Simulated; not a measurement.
```yaml
crystal:
  periodic: [false, false, false]
  atoms:
    - {symbol: O, position_ang: [-3.951657, 1.013053, -0.425306]}
    - {symbol: Si, position_ang: [-0.889190, 1.364009, 0.115515]}
    - {symbol: Ga, position_ang: [1.834491, -0.115434, -3.217449]}
    - {symbol: C, position_ang: [0.424752, -1.178910, 2.328831]}
    - {symbol: F, position_ang: [1.993433, -2.714792, 0.756567]}
    - {symbol: H, position_ang: [-5.096176, 1.885477, 0.673237]}
    - {symbol: H, position_ang: [-0.479335, 3.870280, 1.352519]}
    - {symbol: H, position_ang: [0.867360, -2.067028, -5.230264]}
    - {symbol: H, position_ang: [4.646555, 0.835459, -3.334088]}
    - {symbol: H, position_ang: [-0.994691, -2.433229, 3.149508]}
    - {symbol: H, position_ang: [1.644457, -0.458865, 3.830912]}
basis:
  gaussian: {orbitals: cc-pVTZ-DK, fitting: {mean_field: cc-pVTZ-jkfit}, final_grid: {core_spheres: 5, valence_spheres: 4, degree: 11}}
total_charge: 1
magnetization: {spin_polarized: true, initial_magnetization: 1}
hamiltonian: {xc: {name: B97}}
```

```sh
$ dft run in.yaml --threads 4 --pin off --events-out ev --progress --plain --max-ram 10444MiB
```

Shortened log:

```
Functional definition: B97
745 factors; integrals over basis functions are off by at most 8.5e-1 eV
mean field evaluation 1: about -66559.4141 eV, gradient 1.1e2 eV
mean field evaluation 2: about -65475.9627 eV, gradient 2.0e2 eV
mean field evaluation 4: about -66343.5838 eV, gradient 1.5e2 eV
mean field evaluation 8: about -66644.8566 eV, gradient 2.3e1 eV
mean field evaluation 16: about -66652.3521 eV, gradient 5.0e-1 eV
mean field evaluation 32: about -66652.4888 eV, gradient 1.3e-5 eV
mean field -66652.48877736 eV, -2449.4337838883 hartree, gradient 4.1e-6 eV, S^2 4.129029; 12 other end points of the search recorded, 0 dependent functions left out
reference -66652.48882802 eV, -2449.4337857501 hartree; 37, 36 occupied and 214, 215 virtual orbitals, 745 factors
Total energy: -66652.48882802 eV, -2449.4337857501 hartree
Relativity: scalar
```

Problem. Something in this input is off. What?

Solution. The coordinates are in bohr but typed as ångström. The run converged. The result belongs to that input, not to the molecule as meant.
